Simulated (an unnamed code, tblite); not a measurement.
Removing an electron: AsH2(OEt) (C₂H₇AsO). Charge 0, multiplicity 1. Geometry: r2SCAN-D4/def2-SVP. The unnamed code, gas phase; energy differences of separate SCF runs; the oxidised species was run as a doublet alone.

```xyz
11

As   -1.299   -1.800    0.848
H    -1.924   -1.411    2.182
H    -2.594   -1.421    0.104
O    -0.439   -0.209    0.683
C     0.346   -0.061   -0.489
C     1.146    1.216   -0.355
H     1.026   -0.928   -0.629
H    -0.301   -0.013   -1.391
H     1.762    1.386   -1.252
H     0.472    2.077   -0.224
H     1.807    1.163    0.523
```

The xTB rows come from tblite.

```csv
level,−HOMO (eV),vertical IE (eV),−LUMO (eV),HOMO–LUMO gap (eV)
GFN1-xTB,11.84,15.22,6.08,5.76
GFN2-xTB,10.84,13.85,4.94,5.90
r2SCAN-D4/def2-TZVP,6.11,9.14,1.09,5.02
```

**Question.** Estimate the rows for PBE-D4/def2-TZVP, PBE0-D4/def2-TZVP.

**Answer.** 
| level | −HOMO (eV) | vertical IE (eV) | −LUMO (eV) | HOMO–LUMO gap (eV) |
| --- | --- | --- | --- | --- |
| PBE-D4/def2-TZVP | 5.81 | 9.01 | 1.33 | 4.48 |
| PBE0-D4/def2-TZVP | 7.15 | 9.27 | 0.41 | 6.73 |

 Raw xTB energy differences between charge states are shifted by several eV; the methods need an empirical correction for them.

Run times: 10 timed runs behind this (inputs of 11 atoms) took up to 6.5 s of wall time each (median 1.9 s), on 1 to 4 threads of Arm Neoverse V1. The hosts were shared with other jobs. The unnamed code was a development build.
